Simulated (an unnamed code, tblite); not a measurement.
Forces on CuCp(PH3) (C5H8CuP) at its r2SCAN-D4/def2-SVP geometry. Charge 0, multiplicity 1.

The xTB rows come from tblite.

GFN1-xTB (tblite), largest force 2.65 eV/Å:

```xyz
15
positions Å, forces eV/Å
Cu    0.331    0.354   -0.176   -0.242   -0.269    0.132
C    -1.452   -0.043    1.038    0.049   -0.031   -0.040
C    -0.355   -0.795    1.560   -0.009    0.013   -0.073
C     0.083   -1.700    0.545   -0.036    0.060   -0.013
C    -0.744   -1.508   -0.605    0.011    0.051    0.050
C    -1.692   -0.483   -0.300    0.066   -0.006    0.032
H    -2.021    0.716    1.575   -0.023   -0.424   -0.055
H     0.059   -0.711    2.566   -0.307   -0.227   -0.191
H     0.889   -2.429    0.639   -0.421    0.007    0.073
H    -0.678   -2.063   -1.542   -0.206   -0.043    0.372
H    -2.477   -0.119   -0.964    0.040   -0.309    0.293
P     1.666    1.813   -0.896    1.683    1.840   -0.907
H     2.708    1.470   -1.806   -0.595    0.357    0.557
H     2.490    2.558   -0.002   -0.447   -0.382   -0.668
H     1.193    2.939   -1.632    0.435   -0.640    0.439
```

GFN2-xTB (tblite), largest force 1.54 eV/Å:

```
Cu -0.813 -0.886 0.437
C 0.451 -0.258 -0.367
C -0.081 0.112 -0.627
C -0.295 0.551 -0.127
C 0.107 0.459 0.432
C 0.573 -0.044 0.284
H 0.181 -0.414 -0.199
H -0.254 -0.114 -0.407
H -0.428 0.245 -0.004
H -0.100 0.168 0.453
H 0.276 -0.238 0.332
P 0.979 1.071 -0.528
H -0.553 0.305 0.512
H -0.419 -0.362 -0.595
H 0.377 -0.595 0.404
```

r2SCAN-D4/def2-TZVP (unnamed code), largest force 0.37 eV/Å:

```
Cu 0.072 0.082 -0.040
C -0.051 0.043 0.045
C 0.023 -0.001 0.075
C 0.047 -0.064 0.012
C -0.003 -0.050 -0.062
C -0.064 0.018 -0.043
H 0.201 -0.250 -0.186
H -0.133 -0.020 -0.346
H -0.267 0.256 -0.036
H -0.015 0.197 0.314
H 0.274 -0.116 0.221
P 0.176 0.192 -0.095
H -0.168 0.024 0.139
H -0.137 -0.128 -0.113
H 0.045 -0.181 0.115
```

Wall times with 15 atoms in the input: r2SCAN-D4/def2-TZVP single point in the unnamed code, 6.5 s on one NVIDIA H100 GPU, with 2 threads of AMD EPYC 7R13. The hosts and some GPUs were shared, so the times are rough. The unnamed code was a development build.
